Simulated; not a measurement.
Cost and result for the atomization energy of C$_{3}$H$_{9}$ClSi, SMILES `CC([SiH3])CCl` (14 atoms, 13 bonds).

```xyz
14

C    -0.389    1.153   -0.894
C     0.316    0.264    0.125
Si   -0.916   -0.416    1.388
C     1.068   -0.881   -0.514
Cl    2.398   -0.325   -1.587
H     0.326    1.570   -1.606
H    -0.904    1.985   -0.408
H    -1.134    0.588   -1.463
H     1.034    0.866    0.697
H    -0.219   -1.245    2.408
H    -1.933   -1.259    0.702
H    -1.605    0.714    2.065
H     1.542   -1.524    0.228
H     0.415   -1.490   -1.141
```

The species carries charge 0 and has multiplicity 1. The geometry is a stationary point of PBE0-D4/def2-TZVP. It is one conformer, not always the lowest. Program: an electronic-structure code. All runs use 4 threads of an Arm Neoverse V2 on a shared host. Times are those of one run each, without the atoms' runs, and a repeat can differ threefold. Electronic energies, without spin–orbit coupling; frozen cores. CCSD(T)/CBS adds CCSD(T) − MP2 in def2-TZVPP to the MP2 limit, and its time is that of the two runs behind it. T1 = 0.010. B3LYP takes the VWN-RPA correlation (the form of Gaussian; ORCA's B3LYP/G).

CCSD(T)/CBS is a level of theory with its own doubt, some kJ/mol a heavy atom from the limit and from the frozen cores, so smaller differences don't rank the functionals.

| level | functions | wall time | atomization (kJ/mol) | difference from CCSD(T)/CBS | per bond |
| --- | --- | --- | --- | --- | --- |
| PBE-D4/def2-TZVPP (with forces) | 303 | 3 s | 5051.1 | 52.3 | 4.0 |
| PBE0-D4/def2-TZVPP | 303 | 3.8 s | 5009.7 | 10.9 | 0.8 |
| r2SCAN-D4/def2-TZVPP (with forces) | 303 | 6 s | 5004.3 | 5.5 | 0.4 |
| B3LYP-D4/def2-TZVPP (with forces) | 303 | 6.5 s | 4990.9 | -7.9 | -0.6 |
| B2PLYP/def2-TZVPP | 303 | 7 s | 4934.8 | -64.0 | -4.9 |
| ωB97X-V/def2-TZVPP | 303 | 9.5 s | 5013.3 | 14.5 | 1.1 |
| ωB97M-V/def2-TZVPP (with forces) | 303 | 14 s | 5010.9 | 12.1 | 0.9 |
| MP2/def2-QZVPP | 581 | 34 s | 4986.5 | -12.3 | -1.0 |
| CCSD(T)/def2-TZVPP | 303 | 11 min | 4886.0 | -112.8 | -8.7 |
| CCSD(T)/CBS(def2) | – | 11 min | 4998.8 | 0.0 | 0.0 |

In def2-TZVPP, CCSD(T) changes the Hartree–Fock value by +1110.5 kJ/mol (the triples alone add +59.0 kJ/mol) and MP2 changes it by +1144.6 kJ/mol; breaking electron pairs costs correlation energy, which Hartree–Fock lacks. The D4 term adds +51.2 kJ/mol with B3LYP and +27.1 kJ/mol with PBE0; it sums over pairs of atoms, weighted by their polarisabilities, and B3LYP, whose exchange is more repulsive, gets the larger term. From PBE to PBE0 (25 % exact exchange), in def2-TZVPP and without D4, the atomization energy moves by −36.6 kJ/mol: exact exchange takes away binding that semilocal exchange gives to molecules.
